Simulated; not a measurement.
Results of a calculation; reference values are marked as such.
Ce V, configuration [Kr] 4d10 5p6 6p2 (not the ground configuration). Level of theory: Dirac Kohn-Sham, LDA (Slater exchange, Perdew-Zunger correlation), spin-unpolarised, spherical densities, finite nucleus; open shells fill j = l - 1/2 first; Fermi nuclear charge, rms radius 4.8771 fm (a radial shooting solver on a logarithmic mesh with Libxc functionals).

Normalised radial functions P(r) = r R(r) (large component), r in bohr:

r	4p1/2	4d3/2	4d5/2
0.002448	0.0158	0.0001	0.0001
0.003831	0.0292	0.0003	0.0002
0.005996	0.0555	0.0009	0.0007
0.00931	0.1044	0.0030	0.0023
0.01457	0.1935	0.0094	0.0080
0.02281	0.3336	0.0291	0.0258
0.0357	0.4968	0.0840	0.0773
0.05543	0.5498	0.2122	0.2004
0.08676	0.2493	0.4528	0.4370
0.1358	-0.4533	0.7107	0.6999
0.2125	-0.8118	0.6092	0.6195
0.33	0.0928	-0.1852	-0.1530
0.5165	1.3337	-1.1507	-1.1271
0.8085	1.1125	-1.1587	-1.1659
1.265	0.2905	-0.4653	-0.4800
1.981	0.0195	-0.0651	-0.0693
3.075	0.0002	-0.0022	-0.0025
4.813	0.0000	0.0000	0.0000
7.534	0.0000	0.0000	0.0000

4p1/2: eigenvalue -283.98 eV, 2 radial nodes at r = 0.104, 0.321 bohr, <r> = 0.652 bohr, 90 % of the charge inside 0.949 bohr. 4d3/2: eigenvalue -171.70 eV, 1 radial node at r = 0.305 bohr, <r> = 0.728 bohr, 90 % of the charge inside 1.09 bohr. 4d5/2: eigenvalue -168.28 eV, 1 radial node at r = 0.309 bohr, <r> = 0.738 bohr, 90 % of the charge inside 1.10 bohr.

The run behind this took 0.16 s of wall time on one thread of Arm Neoverse N1. The host was shared, so the time is rough.
